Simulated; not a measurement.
def2 core potentials replace the inner electrons of Sb.

Species: Ga15Sb15H36 rod of 6 cages (charge 0, multiplicity 1).

Method: PBE-D3(BJ)/def2-SVP. No frequencies were computed at this level.

Input:
```yaml
crystal:
  periodic: [false, false, false]
  atoms:
    - { symbol: Ga, position_ang: [-0.7655, 2.2845, -0.7774] }
    - { symbol: Sb, position_ang: [-2.2905, 0.7595, 0.7476] }
    - { symbol: Sb, position_ang: [0.7595, 0.7595, -2.3024] }
    - { symbol: Sb, position_ang: [0.7595, 3.8095, 0.7476] }
    - { symbol: Ga, position_ang: [-3.8155, -0.7655, -0.7774] }
    - { symbol: Ga, position_ang: [-0.7655, -0.7655, -3.8274] }
    - { symbol: Ga, position_ang: [-0.7655, -0.7655, 2.2726] }
    - { symbol: Ga, position_ang: [2.2845, -0.7655, -0.7774] }
    - { symbol: Ga, position_ang: [2.2845, 2.2845, -3.8274] }
    - { symbol: Ga, position_ang: [2.2845, 2.2845, 2.2726] }
    - { symbol: Ga, position_ang: [2.2845, 5.3345, -0.7774] }
    - { symbol: Sb, position_ang: [-2.2905, -2.2905, -2.3024] }
    - { symbol: Sb, position_ang: [0.7595, -2.2905, 0.7476] }
    - { symbol: Sb, position_ang: [0.7595, 0.7595, 3.7976] }
    - { symbol: Sb, position_ang: [3.8095, 0.7595, 0.7476] }
    - { symbol: Sb, position_ang: [3.8095, 3.8095, -2.3024] }
    - { symbol: Ga, position_ang: [-0.7655, -3.8155, -0.7774] }
    - { symbol: Ga, position_ang: [5.3345, 2.2845, -0.7774] }
    - { symbol: Sb, position_ang: [-5.3405, -2.2905, 0.7476] }
    - { symbol: Sb, position_ang: [-2.2905, -2.2905, 3.7976] }
    - { symbol: Sb, position_ang: [3.8095, 3.8095, 3.7976] }
    - { symbol: Sb, position_ang: [3.8095, 6.8595, 0.7476] }
    - { symbol: Ga, position_ang: [-3.8155, -3.8155, -3.8274] }
    - { symbol: Ga, position_ang: [-3.8155, -3.8155, 2.2726] }
    - { symbol: Ga, position_ang: [5.3345, 5.3345, 2.2726] }
    - { symbol: Sb, position_ang: [-2.2905, -5.3405, 0.7476] }
    - { symbol: Sb, position_ang: [6.8595, 3.8095, 0.7476] }
    - { symbol: Ga, position_ang: [-6.8655, -3.8155, -0.7774] }
    - { symbol: Sb, position_ang: [-5.3405, -5.3405, -2.3024] }
    - { symbol: Ga, position_ang: [-3.8155, -6.8655, -0.7774] }
    - { symbol: H, position_ang: [-1.6719, 3.191, -1.6838] }
    - { symbol: H, position_ang: [-3.2951, 1.7641, 1.7522] }
    - { symbol: H, position_ang: [-0.2451, 4.8141, 1.7522] }
    - { symbol: H, position_ang: [-4.7219, 0.141, -1.6838] }
    - { symbol: H, position_ang: [0.141, -1.6719, -4.7338] }
    - { symbol: H, position_ang: [-1.6719, 0.141, -4.7338] }
    - { symbol: H, position_ang: [3.191, -1.6719, -1.6838] }
    - { symbol: H, position_ang: [3.191, 1.3781, -4.7338] }
    - { symbol: H, position_ang: [1.3781, 3.191, -4.7338] }
    - { symbol: H, position_ang: [1.3781, 6.241, -1.6838] }
    - { symbol: H, position_ang: [1.7641, -3.2951, 1.7522] }
    - { symbol: H, position_ang: [-0.2451, 1.7641, 4.8022] }
    - { symbol: H, position_ang: [1.7641, -0.2451, 4.8022] }
    - { symbol: H, position_ang: [4.8141, -0.2451, 1.7522] }
    - { symbol: H, position_ang: [4.8141, 4.8141, -3.307] }
    - { symbol: H, position_ang: [0.141, -4.7219, -1.6838] }
    - { symbol: H, position_ang: [6.241, 1.3781, -1.6838] }
    - { symbol: H, position_ang: [-6.3451, -1.2859, 1.7522] }
    - { symbol: H, position_ang: [-3.2951, -1.2859, 4.8022] }
    - { symbol: H, position_ang: [-1.2859, -3.2951, 4.8022] }
    - { symbol: H, position_ang: [2.8049, 4.8141, 4.8022] }
    - { symbol: H, position_ang: [4.8141, 2.8049, 4.8022] }
    - { symbol: H, position_ang: [2.8049, 7.8641, 1.7522] }
    - { symbol: H, position_ang: [4.8141, 7.8641, -0.257] }
    - { symbol: H, position_ang: [-2.909, -4.7219, -4.7338] }
    - { symbol: H, position_ang: [-4.7219, -2.909, -4.7338] }
    - { symbol: H, position_ang: [-4.7219, -4.7219, 3.1791] }
    - { symbol: H, position_ang: [6.241, 6.241, 3.1791] }
    - { symbol: H, position_ang: [-1.2859, -6.3451, 1.7522] }
    - { symbol: H, position_ang: [7.8641, 2.8049, 1.7522] }
    - { symbol: H, position_ang: [7.8641, 4.8141, -0.257] }
    - { symbol: H, position_ang: [-7.7719, -2.909, -1.6838] }
    - { symbol: H, position_ang: [-7.7719, -4.7219, 0.1291] }
    - { symbol: H, position_ang: [-6.3451, -6.3451, -3.307] }
    - { symbol: H, position_ang: [-2.909, -7.7719, -1.6838] }
    - { symbol: H, position_ang: [-4.7219, -7.7719, 0.1291] }
basis:
  gaussian: { orbitals: def2-svp }
hamiltonian:
  xc: pbe
  dispersion: d3bj
relax:
  max_steps: 150
  f_tol: 0.02
scf:
  lower_state_search: "off"
```

Output:

```
[...]
12153 factors; their error is unknown
mean field evaluation 1: about -884089.5394 eV, gradient 1.2e2 eV
mean field evaluation 2: about -882603.3544 eV, gradient 5.3e2 eV
mean field evaluation 4: about -883394.0215 eV, gradient 3.3e2 eV
mean field evaluation 8: about -884111.7106 eV, gradient 1.7e-1 eV
mean field -884111.71066756 eV, -32490.5060945917 hartree, gradient 1.8e-6 eV, S^2 0.000000; 0 other end points of the search recorded, 0 dependent functions left out
reference -884111.71081604 eV, -32490.5061000482 hartree; 423, 423 occupied and 627, 627 virtual orbitals, 12153 factors
relax step   1: F+E_penalty+E_count = -884116.94412652 eV  Δ(F+E_penalty+E_count) = +0.000e0 eV  max|allowed force component| = 8.581e-1 eV/Å  Δτ_max = 0.0000 Å  (35 SCF iters, accepted)
these checks for a lower state are left out or cut short: stability, starts, cluster_reference, orbital_swaps, neighbouring_geometries, increment
12153 factors; their error is unknown
mean field evaluation 16: about -884113.8909 eV, gradient 1.2e-2 eV
mean field -884113.53850872 eV, -32490.5732665152 hartree, gradient 2.0e-6 eV, S^2 0.000000; 0 other end points of the search recorded, 0 dependent functions left out
reference -884113.53865990 eV, -32490.5732720710 hartree; 423, 423 occupied and 627, 627 virtual orbitals, 12153 factors
relax step   2: F+E_penalty+E_count = -884118.76460615 eV  Δ(F+E_penalty+E_count) = -1.820e0 eV  max|allowed force component| = 4.924e-1 eV/Å  Δτ_max = 0.1947 Å  (28 SCF iters, accepted)
these checks for a lower state are left out or cut short: stability, starts, cluster_reference, orbital_swaps, neighbouring_geometries, increment
12153 factors; their error is unknown
mean field -884114.04080099 eV, -32490.5917254158 hartree, gradient 4.9e-6 eV, S^2 0.000000; 0 other end points of the search recorded, 0 dependent functions left out
reference -884114.04095259 eV, -32490.5917309871 hartree; 423, 423 occupied and 627, 627 virtual orbitals, 12153 factors
relax step   3: F+E_penalty+E_count = -884119.19789996 eV  Δ(F+E_penalty+E_count) = -4.333e-1 eV  max|allowed force component| = 1.557e-1 eV/Å  Δτ_max = 0.1880 Å  (22 SCF iters, accepted)
these checks for a lower state are left out or cut short: stability, starts, cluster_reference, orbital_swaps, neighbouring_geometries, increment
12153 factors; their error is unknown
mean field evaluation 32: about -884114.4888 eV, gradient 7.3e-2 eV
mean field -884114.13685349 eV, -32490.5952552802 hartree, gradient 2.4e-6 eV, S^2 0.000000; 0 other end points of the search recorded, 0 dependent functions left out
reference -884114.13700533 eV, -32490.5952608600 hartree; 423, 423 occupied and 627, 627 virtual orbitals, 12153 factors
relax step   4: F+E_penalty+E_count = -884119.25954125 eV  Δ(F+E_penalty+E_count) = -6.164e-2 eV  max|allowed force component| = 5.884e-2 eV/Å  Δτ_max = 0.0963 Å  (22 SCF iters, accepted)
these checks for a lower state are left out or cut short: stability, starts, cluster_reference, orbital_swaps, neighbouring_geometries, increment
12153 factors; their error is unknown
mean field -884114.15667084 eV, -32490.5959835543 hartree, gradient 1.6e-6 eV, S^2 0.000000; 0 other end points of the search recorded, 0 dependent functions left out
reference -884114.15682263 eV, -32490.5959891325 hartree; 423, 423 occupied and 627, 627 virtual orbitals, 12153 factors
relax step   5: F+E_penalty+E_count = -884119.27582079 eV  Δ(F+E_penalty+E_count) = -1.628e-2 eV  max|allowed force component| = 2.828e-2 eV/Å  Δτ_max = 0.0681 Å  (23 SCF iters, accepted)
these checks for a lower state are left out or cut short: stability, starts, cluster_reference, orbital_swaps, neighbouring_geometries, increment
12153 factors; their error is unknown
mean field -884114.15476819 eV, -32490.5959136333 hartree, gradient 2.0e-6 eV, S^2 0.000000; 0 other end points of the search recorded, 0 dependent functions left out
reference -884114.15491996 eV, -32490.5959192107 hartree; 423, 423 occupied and 627, 627 virtual orbitals, 12153 factors
relax step   6: F+E_penalty+E_count = -884119.27912271 eV  Δ(F+E_penalty+E_count) = -3.302e-3 eV  max|allowed force component| = 8.053e-2 eV/Å  Δτ_max = 0.0787 Å  (21 SCF iters, accepted)
these checks for a lower state are left out or cut short: stability, starts, cluster_reference, orbital_swaps, neighbouring_geometries, increment
12153 factors; their error is unknown
mean field -884114.15811150 eV, -32490.5960364974 hartree, gradient 1.3e-6 eV, S^2 0.000000; 0 other end points of the search recorded, 0 dependent functions left out
reference -884114.15826323 eV, -32490.5960420736 hartree; 423, 423 occupied and 627, 627 virtual orbitals, 12153 factors
relax step   7: F+E_penalty+E_count = -884119.28566526 eV  Δ(F+E_penalty+E_count) = -6.543e-3 eV  max|allowed force component| = 2.299e-2 eV/Å  Δτ_max = 0.0258 Å  (23 SCF iters, accepted)
these checks for a lower state are left out or cut short: stability, starts, cluster_reference, orbital_swaps, neighbouring_geometries, increment
12153 factors; their error is unknown
mean field evaluation 64: about -884114.5107 eV, gradient 5.9e-3 eV
mean field -884114.15752847 eV, -32490.5960150714 hartree, gradient 2.9e-6 eV, S^2 0.000000; 0 other end points of the search recorded, 0 dependent functions left out
reference -884114.15768019 eV, -32490.5960206472 hartree; 423, 423 occupied and 627, 627 virtual orbitals, 12153 factors
relax step   8: F+E_penalty+E_count = -884119.28775470 eV  Δ(F+E_penalty+E_count) = -2.089e-3 eV  max|allowed force component| = 1.648e-2 eV/Å  Δτ_max = 0.0259 Å  (22 SCF iters, accepted)
these checks for a lower state are left out or cut short: stability, starts, cluster_reference, orbital_swaps, neighbouring_geometries, increment
12153 factors; their error is unknown
mean field -884114.15709052 eV, -32490.5959989773 hartree, gradient 3.1e-6 eV, S^2 0.000000; 0 other end points of the search recorded, 0 dependent functions left out
reference -884114.15724228 eV, -32490.5960045541 hartree; 423, 423 occupied and 627, 627 virtual orbitals, 12153 factors
relax step   9: F+E_penalty+E_count = -884119.28955629 eV  Δ(F+E_penalty+E_count) = -1.802e-3 eV  max|allowed force component| = 2.267e-2 eV/Å  Δτ_max = 0.0465 Å  (22 SCF iters, accepted)
these checks for a lower state are left out or cut short: stability, starts, cluster_reference, orbital_swaps, neighbouring_geometries, increment
12153 factors; their error is unknown
mean field -884114.15587023 eV, -32490.5959541324 hartree, gradient 3.0e-6 eV, S^2 0.000000; 0 other end points of the search recorded, 0 dependent functions left out
reference -884114.15602204 eV, -32490.5959597114 hartree; 423, 423 occupied and 627, 627 virtual orbitals, 12153 factors
relax step  10: F+E_penalty+E_count = -884119.29046909 eV  Δ(F+E_penalty+E_count) = -9.128e-4 eV  max|allowed force component| = 1.319e-2 eV/Å  Δτ_max = 0.0264 Å  (22 SCF iters, accepted)
Total energy: -884119.29062090 eV, -32490.7846527391 hartree
Atom 0 at    -0.847808     2.288753    -0.986784 Å, force     0.002985     0.000371    -0.002058 eV/Å
Atom 1 at    -2.348582     0.708904     0.550295 Å, force     0.000550    -0.000588     0.006240 eV/Å
Atom 2 at     0.787707     0.787707    -2.402903 Å, force    -0.007854    -0.007854    -0.010710 eV/Å
Atom 3 at     0.778429     3.820815     0.621311 Å, force     0.005793     0.003815     0.006696 eV/Å
Atom 4 at    -4.021065    -0.905046    -0.918991 Å, force     0.002209     0.000379     0.002431 eV/Å
Atom 5 at    -0.829356    -0.829356    -3.968713 Å, force     0.009406     0.009406    -0.001541 eV/Å
Atom 6 at    -0.840462    -0.840462     2.046155 Å, force    -0.004156    -0.004156    -0.006345 eV/Å
Atom 7 at     2.288753    -0.847808    -0.986784 Å, force     0.000371     0.002985    -0.002058 eV/Å
Atom 8 at     2.261301     2.261301    -4.082569 Å, force    -0.002096    -0.002096     0.001289 eV/Å
Atom 9 at     2.331624     2.331624     2.146122 Å, force     0.005207     0.005207     0.000307 eV/Å
Atom 10 at     2.293438     5.424638    -0.874015 Å, force     0.004702     0.006220     0.001031 eV/Å
Atom 11 at    -2.342930    -2.342930    -2.355640 Å, force    -0.002057    -0.002057    -0.002748 eV/Å
Atom 12 at     0.708904    -2.348582     0.550295 Å, force    -0.000588     0.000550     0.006240 eV/Å
Atom 13 at     0.745789     0.745789     3.581469 Å, force     0.000217     0.000217     0.002778 eV/Å
Atom 14 at     3.820815     0.778429     0.621311 Å, force     0.003815     0.005793     0.006696 eV/Å
Atom 15 at     3.792375     3.792375    -2.323944 Å, force    -0.000902    -0.000902     0.001078 eV/Å
Atom 16 at    -0.905046    -4.021065    -0.918991 Å, force     0.000379     0.002209     0.002431 eV/Å
Atom 17 at     5.424638     2.293438    -0.874015 Å, force     0.006220     0.004702     0.001031 eV/Å
Atom 18 at    -5.452986    -2.463642     0.696683 Å, force    -0.002942     0.007735     0.007776 eV/Å
Atom 19 at    -2.356459    -2.356459     3.603740 Å, force    -0.000106    -0.000106     0.004609 eV/Å
Atom 20 at     3.872396     3.872396     3.737118 Å, force    -0.003431    -0.003431    -0.000712 eV/Å
Atom 21 at     3.903160     6.786987     0.871630 Å, force    -0.001793     0.007601     0.002551 eV/Å
Atom 22 at    -3.920043    -3.920043    -3.940798 Å, force     0.004113     0.004113    -0.008968 eV/Å
Atom 23 at    -4.067219    -4.067219     2.278314 Å, force     0.003161     0.003161    -0.013189 eV/Å
Atom 24 at     5.588297     5.588297     2.569033 Å, force    -0.000944    -0.000944    -0.006299 eV/Å
Atom 25 at    -2.463642    -5.452986     0.696683 Å, force     0.007735    -0.002942     0.007776 eV/Å
Atom 26 at     6.786987     3.903160     0.871630 Å, force     0.007601    -0.001793     0.002551 eV/Å
Atom 27 at    -7.213017    -4.014494    -0.737464 Å, force    -0.001833    -0.000590    -0.010069 eV/Å
Atom 28 at    -5.329107    -5.329107    -2.127230 Å, force    -0.005139    -0.005139     0.006909 eV/Å
Atom 29 at    -4.014494    -7.213017    -0.737464 Å, force    -0.000590    -0.001833    -0.010069 eV/Å
Atom 30 at    -1.680901     3.391663    -1.757295 Å, force    -0.002019     0.002662     0.003045 eV/Å
Atom 31 at    -3.096672     1.725953     1.732069 Å, force    -0.000265    -0.002035    -0.003282 eV/Å
Atom 32 at     0.007930     4.847701     1.778703 Å, force    -0.001751    -0.003792    -0.003074 eV/Å
Atom 33 at    -4.915106     0.149054    -1.692435 Å, force     0.000038    -0.002761     0.003656 eV/Å
Atom 34 at     0.242587    -1.740814    -4.692720 Å, force    -0.003335    -0.000266     0.000850 eV/Å
Atom 35 at    -1.740814     0.242587    -4.692720 Å, force    -0.000266    -0.003335     0.000850 eV/Å
Atom 36 at     3.391663    -1.680901    -1.757295 Å, force     0.002662    -0.002019     0.003045 eV/Å
Atom 37 at     3.379588     1.388464    -4.775930 Å, force     0.001297     0.001995     0.000969 eV/Å
Atom 38 at     1.388464     3.379588    -4.775930 Å, force     0.001995     0.001297     0.000969 eV/Å
Atom 39 at     1.503635     6.563860    -1.629457 Å, force    -0.002953     0.004037    -0.002935 eV/Å
Atom 40 at     1.725953    -3.096672     1.732069 Å, force    -0.002035    -0.000265    -0.003282 eV/Å
Atom 41 at    -0.081422     1.734449     4.720006 Å, force    -0.003626     0.002976     0.001384 eV/Å
Atom 42 at     1.734449    -0.081422     4.720006 Å, force     0.002976    -0.003626     0.001384 eV/Å
Atom 43 at     4.847701     0.007930     1.778703 Å, force    -0.003792    -0.001751    -0.003074 eV/Å
Atom 44 at     4.898328     4.898328    -3.058613 Å, force    -0.002928    -0.002928    -0.004655 eV/Å
Atom 45 at     0.149054    -4.915106    -1.692435 Å, force    -0.002761     0.000038     0.003656 eV/Å
Atom 46 at     6.563860     1.503635    -1.629457 Å, force     0.004037    -0.002953    -0.002935 eV/Å
Atom 47 at    -6.245483    -1.400772     1.800462 Å, force    -0.001640     0.000611    -0.000357 eV/Å
Atom 48 at    -3.053573    -1.247543     4.724426 Å, force     0.001004     0.001341     0.000617 eV/Å
Atom 49 at    -1.247543    -3.053573     4.724426 Å, force     0.001341     0.001004     0.000617 eV/Å
Atom 50 at     2.918515     4.734962     4.875227 Å, force    -0.000505    -0.002846    -0.001036 eV/Å
Atom 51 at     4.734962     2.918515     4.875227 Å, force    -0.002846    -0.000505    -0.001036 eV/Å
Atom 52 at     3.043754     7.934835     1.819879 Å, force    -0.002541    -0.002890    -0.001324 eV/Å
Atom 53 at     4.897048     7.929967     0.059394 Å, force    -0.000248    -0.001760     0.000325 eV/Å
Atom 54 at    -2.908809    -4.886196    -4.681855 Å, force    -0.002127    -0.000451     0.001858 eV/Å
Atom 55 at    -4.886196    -2.908809    -4.681855 Å, force    -0.000451    -0.002127     0.001858 eV/Å
Atom 56 at    -4.810772    -4.810772     3.458579 Å, force    -0.001128    -0.001128    -0.001658 eV/Å
Atom 57 at     6.460496     6.460496     3.546119 Å, force    -0.001054    -0.001054     0.001575 eV/Å
Atom 58 at    -1.400772    -6.245483     1.800462 Å, force     0.000611    -0.001640    -0.000357 eV/Å
Atom 59 at     7.934835     3.043754     1.819879 Å, force    -0.002890    -0.002541    -0.001324 eV/Å
Atom 60 at     7.929967     4.897048     0.059394 Å, force    -0.001760    -0.000248     0.000325 eV/Å
Atom 61 at    -7.983402    -2.972474    -1.644472 Å, force    -0.002024    -0.000954     0.002392 eV/Å
Atom 62 at    -7.908269    -4.930084     0.349890 Å, force     0.004035    -0.000616     0.001321 eV/Å
Atom 63 at    -6.323694    -6.323694    -3.124353 Å, force    -0.003514    -0.003514     0.000266 eV/Å
Atom 64 at    -2.972474    -7.983402    -1.644472 Å, force    -0.000954    -0.002024     0.002392 eV/Å
Atom 65 at    -4.930084    -7.908269     0.349890 Å, force    -0.000616     0.004035     0.001321 eV/Å
Dipole moment:     3.664486     3.664486     3.314669 e Å
Checks for a lower state left out: stability, starts, cluster_reference, orbital_swaps, neighbouring_geometries, increment
```

Cost: roughly 60 core-minutes.
